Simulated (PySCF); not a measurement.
Zero-point energy (kcal/mol) of eight silicon and germanium compounds: PBE-D3(BJ) beside PBE0-D3(BJ), computed with PySCF for isolated molecules in the bases named; differences from unrounded values. The eight are the first of their class met in an unordered collection, after screening for sound electronic states; none was chosen by its value. Each level has its own optimised geometry.

| molecule | basis | PBE0-D3(BJ) |
|---|---|---|
| C3H13NSi2, SMILES CCC(N)([SiH3])[SiH3] | def2-SVP | 94.58 |
| C2H5FO2Si, SMILES FC1([SiH3])OCO1 | def2-SVP | 44.35 |
| C2H6ClFSi, SMILES CC[SiH](F)Cl | def2-SVP | 49.84 |
| Si(H)(Me)(OH)(OMe) (C2H8O2Si), SMILES [SiH](C)(OC)O | def2-SVP | 64.16 |
| AsH₅O₃Si, SMILES O[Si](O)(O)[AsH2] | def2-SVP | 37.22 |
| H₇N₃Si, SMILES N[SiH](N)N | def2-SVP | 55.11 |
| C₂H₁₂N₂Si₂, SMILES [SiH2](C)CN[SiH2]N | def2-SVP | 89.06 |
| CH8FNOSi2, SMILES CO[SiH2][Si@@H](N)F | def2-SVP | 61.66 |

Task: Estimate the PBE-D3(BJ) values and say how PBE-D3(BJ) differs from PBE0-D3(BJ) over the set. (Estimate from the structure and the level; the computed values follow.)

Result: 
```json
[
 {"molecule": "C3H13NSi2, SMILES CCC(N)([SiH3])[SiH3]", "PBE-D3(BJ)": "91.44", "difference": "-3.14"},
 {"molecule": "C2H5FO2Si, SMILES FC1([SiH3])OCO1", "PBE-D3(BJ)": "42.38", "difference": "-1.97"},
 {"molecule": "C2H6ClFSi, SMILES CC[SiH](F)Cl", "PBE-D3(BJ)": "48.25", "difference": "-1.58"},
 {"molecule": "Si(H)(Me)(OH)(OMe) (C2H8O2Si), SMILES [SiH](C)(OC)O", "PBE-D3(BJ)": "62.00", "difference": "-2.17"},
 {"molecule": "AsH₅O₃Si, SMILES O[Si](O)(O)[AsH2]", "PBE-D3(BJ)": "35.78", "difference": "-1.44"},
 {"molecule": "H₇N₃Si, SMILES N[SiH](N)N", "PBE-D3(BJ)": "53.37", "difference": "-1.74"},
 {"molecule": "C₂H₁₂N₂Si₂, SMILES [SiH2](C)CN[SiH2]N", "PBE-D3(BJ)": "86.19", "difference": "-2.87"},
 {"molecule": "CH8FNOSi2, SMILES CO[SiH2][Si@@H](N)F", "PBE-D3(BJ)": "59.51", "difference": "-2.15"}
]
```
PBE-D3(BJ) lies below PBE0-D3(BJ) in 8 and above it in 0 of the eight; the mean signed difference is -2.13 and the largest -3.14 kcal/mol.
